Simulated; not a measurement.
Geometry optimisation, DFT r2SCAN, scalar-relativistic, plane waves, PAW.

Input file:

```yaml
crystal:
  lattice:
    - [7.67918, 0.0, 0.0]
    - [0.0, 7.67918, 0.0]
    - [0.0, 0.0, 18.79802]
  atoms:
    - { symbol: H, position: [0.409392, 0.0, 0.0531971] }
    - { symbol: H, position: [0.090608, 0.0, 0.0531971] }
    - { symbol: H, position: [0.909392, 0.0, 0.0531971] }
    - { symbol: H, position: [0.590608, 0.0, 0.0531971] }
    - { symbol: H, position: [0.409392, 0.5, 0.0531971] }
    - { symbol: H, position: [0.090608, 0.5, 0.0531971] }
    - { symbol: H, position: [0.909392, 0.5, 0.0531971] }
    - { symbol: H, position: [0.590608, 0.5, 0.0531971] }
    - { symbol: Si, position: [0.25, 0.0, 0.0992392] }
    - { symbol: Si, position: [0.75, 0.0, 0.0992392] }
    - { symbol: Si, position: [0.25, 0.5, 0.0992392] }
    - { symbol: Si, position: [0.75, 0.5, 0.0992392] }
    - { symbol: Si, position: [0.25, 0.25, 0.1714542] }
    - { symbol: Si, position: [0.75, 0.25, 0.1714542] }
    - { symbol: Si, position: [0.25, 0.75, 0.1714542] }
    - { symbol: Si, position: [0.75, 0.75, 0.1714542] }
    - { symbol: Si, position: [0.0, 0.25, 0.2436693] }
    - { symbol: Si, position: [0.5, 0.25, 0.2436693] }
    - { symbol: Si, position: [0.0, 0.75, 0.2436693] }
    - { symbol: Si, position: [0.5, 0.75, 0.2436693] }
    - { symbol: Si, position: [0.0, 0.0, 0.3158843] }
    - { symbol: Si, position: [0.5, 0.0, 0.3158843] }
    - { symbol: Si, position: [0.0, 0.5, 0.3158843] }
    - { symbol: Si, position: [0.5, 0.5, 0.3158843] }
    - { symbol: Si, position: [0.25, 0.0969069, 0.3827797] }
    - { symbol: Si, position: [0.75, 0.0969069, 0.3827797] }
    - { symbol: Si, position: [0.25, 0.4030931, 0.3827797] }
    - { symbol: Si, position: [0.75, 0.4030931, 0.3827797] }
    - { symbol: F, position: [0.75, 0.0192055, 0.4680291] }
    - { symbol: F, position: [0.25, 0.4807945, 0.4680291] }
    - { symbol: F, position: [0.75, 0.4807945, 0.4680291] }
    - { symbol: Si, position: [0.9171643, 0.3190706, 0.4930317] }
    - { symbol: H, position: [1.1098307, 0.3141593, 0.5048415] }
    - { symbol: H, position: [0.8250844, 0.4883753, 0.5048415] }
    - { symbol: H, position: [0.816578, 0.1546773, 0.5048415] }
basis:
  ecutwfc: 500.0
kpoints:
  mp_grid: { grid: [2, 2, 1] }
hamiltonian:
  xc: r2scan
  pseudopotentials: { kind: paw, paw: { folder: soft_1 } }
scf:
  occupations: { method: fermi_dirac, width: 0.05 }
  lower_state_search: "off"
relax:
  f_tol: 0.08
  max_steps: 25
  adjacent_minimum: "off"
  constraints: [{ sites: [0, 1, 2, 3, 4, 5, 6, 7, 8, 9, 10, 11] }]
```

Run as:

```bash
$ dft run input.yaml --threads 4 --pin off --max-ram 10240MiB --backend cpu --events-out ev --progress --plain --runs-dir out
```

Q: Where does it end, and by what steps?

A: It did not converge within its limit. Limits of this set-up: coarse k mesh, thin slab, slab without dipole correction. After 24 steps the energy has fallen by 12.041 eV; Si32 moved furthest, 2.42 Å. The start is strongly strained (largest force component 12 eV/Å), so its close contacts needn't be bonds. Parted: Si28–Si32 (2.52 → 4.56 Å), F31–Si32 (1.85 → 4.37 Å), F31–H34 (0.90 → 2.99 Å). Joined: Si25–Si32 (3.71 → 2.36 Å).

```
step  energy less start (eV)  largest force component (eV/Å)  accepted
   0                  0.0000                          11.786       yes
   1                 -3.4897                           7.428       yes
   2                 -5.9283                           3.668       yes
   3                 -7.1305                           2.745       yes
   4                 -8.0234                           1.974       yes
   5                 -8.4612                           1.141       yes
   6                 -8.7509                           0.939       yes
   7                 -8.8581                           0.674       yes
   8                 -8.9677                           0.225       yes
   9                 -9.0421                           0.319       yes
  10                 -9.1850                           0.520       yes
  11                 -9.4192                           0.609       yes
  12                 -9.7360                           0.753       yes
  13                -10.1517                           0.924       yes
  14                -10.5849                           0.771       yes
  15                -10.9015                           0.603       yes
  16                -11.1319                           0.394       yes
  17                -11.2865                           0.270       yes
  18                -11.4237                           0.236       yes
  19                -11.5469                           0.240       yes
  20                -11.6635                           0.252       yes
  21                -11.7699                           0.269       yes
  22                -11.8689                           0.263       yes
  23                -11.9555                           0.242       yes
  24                -12.0413                           0.221       yes
```

```xyz
35
Lattice="7.6792 0.0000 0.0000 0.0000 7.6792 0.0000 0.0000 0.0000 18.7980" Properties=species:S:1:pos:R:3
H 3.144 0.000 1.000
H 0.696 0.000 1.000
H 6.983 0.000 1.000
H 4.535 0.000 1.000
H 3.144 3.840 1.000
H 0.696 3.840 1.000
H 6.983 3.840 1.000
H 4.535 3.840 1.000
Si 1.920 0.000 1.865
Si 5.759 0.000 1.865
Si 1.920 3.840 1.865
Si 5.759 3.840 1.865
Si 1.884 1.924 3.159
Si 5.723 1.919 3.151
Si 1.899 5.771 3.260
Si 5.742 5.787 3.264
Si -0.048 1.966 4.469
Si 3.804 1.927 4.472
Si -0.021 5.826 4.665
Si 3.812 5.822 4.659
Si -0.031 0.155 5.952
Si 3.759 0.125 5.996
Si -0.032 3.826 5.914
Si 3.848 3.809 5.868
Si 1.845 0.832 7.224
Si 5.703 0.754 7.131
Si 1.926 3.233 7.045
Si 5.732 3.177 7.118
F 5.666 0.232 8.659
F 2.012 3.921 8.508
F 5.689 3.740 8.625
Si 8.877 0.886 9.497
H 9.989 1.045 10.466
H 8.071 2.148 9.485
H 7.967 -0.223 9.883
```

Run time: 13 min on 4 threads of Arm Neoverse V1, with other jobs on the host, peak memory 4 GiB.
